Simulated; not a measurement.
Consider the ligand exchange at the Al–C bond: `[CH3][AlH][Cl]` + `BN` → `B[NH][AlH][Cl]` + CH₄.

Computed with an electronic-structure code on PBE0-D4/def2-TZVP structures; ΔE is electronic, products minus reactants. CCSD(T)/CBS is the MP2 limit (def2-TZVPP, def2-QZVPP) plus CCSD(T) − MP2 in def2-TZVPP, frozen cores. This one scheme is used for every species. Functionals use def2-TZVPP. HSE06 is defined as in plane-wave codes. One conformer a species, not always the lowest. Close contacts that the SMILES don't draw, and that count in the energies: H···Al 1.99 Å in `B[NH][AlH][Cl]`.

| level | ΔE (kcal/mol) |
| --- | --- |
| HSE06-D4 | -17.7 |
| r2SCAN0 | -18.8 |
| CCSD/def2-TZVPP | -18.0 |
| MP2/def2-QZVPP | -19.2 |

(1) What does CCSD(T)/CBS give? (Best estimate.)

Largest T1 diagnostic among the species: 0.012.

## Answers

(1) Computed: -18.7 kcal/mol. The listed levels differ from it by 1.0, -0.1, 0.7, -0.5 kcal/mol.

Leaving LDA and LC-ωPBE aside and taking each functional with its dispersion term where it has one, the values, not all of them listed here, spread over 2.6 kcal/mol, from r2SCAN-D4 to BLYP-D4. LDA lies −1.9 kcal/mol from PBE without D4. From BLYP to BHLYP (50 % exact exchange), in def2-TZVPP and without D4, ΔE moves by −1.2 kcal/mol. In def2-TZVPP, CCSD(T) changes the Hartree–Fock value by −3.0 kcal/mol (the triples alone add −0.6 kcal/mol) and MP2 changes it by −3.4 kcal/mol.

CCSD(T)/CBS has its own doubt, a few kJ/mol and more with outer-core shells, so smaller differences from it don't rank the levels.

Wall-clock times of runs on species here (5 to 8 atoms): HSE06-D4/def2-TZVPP single point, 0.65 s; LC-wPBE/def2-TZVPP single point, 1.6 s; CCSD(T)/def2-TZVPP single point (4 runs), 0.55 to 17 s each; PBE0-D4/def2-TZVP vibrational analysis (4 runs), 1.7 to 60 s each. They ran on 2 threads of Intel Xeon 6975P-C (where recorded). Some hosts were shared with other jobs. The program was a development build.
